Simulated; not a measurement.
Values are calculated unless marked as measured or tabulated.
These are the eigenvalues of the occupied orbitals of an atom or ion with whole-number occupations (eV). Level of theory: non-relativistic Kohn-Sham, exchange-only LDA, spin-polarised, spherical densities, point nucleus (a radial shooting solver on a logarithmic mesh with Libxc functionals).

orbital  eigenvalue
1s up     -83026.91
1s down   -83026.86
2s up     -14081.64
2s down   -14081.62
2p up     -13578.08
2p down   -13578.04
3s up     -3401.719
3s down   -3401.690
3p up     -3159.921
3p down   -3159.887
3d up     -2707.024
3d down   -2706.993
4s up     -779.7993
4s down   -779.7448
4p up     -672.5570
4p down   -672.4995
4d up     -473.7033
4d down   -473.6435
4f up     -202.5134
4f down   -202.4501
5s up     -143.5012
5s down   -143.3382
5p up     -106.1969
5p down   -106.0012
5d up      -44.6024
5d down    -44.1717
6s up      -20.8021
6s down    -18.4129
6p up      -12.9646

Which element is it, and in what charge state? The configuration may be excited. Open shells, if any, are filled with parallel spins first.

Answer. Z = 84, polonium, charge +1: Po+ in [Hg] 6p3. The list shows which subshells hold electrons but not how many an open one holds; the 1s level, -3051.2 hartree, gives Z - s = 78.1 by -(Z - s)^2/2, which with screening narrows Z to a few neighbours, and the depths of the outer levels then fix element, charge and occupations together.

Timing: the calculation behind this needed 0.32 s on one thread (processor not recorded).
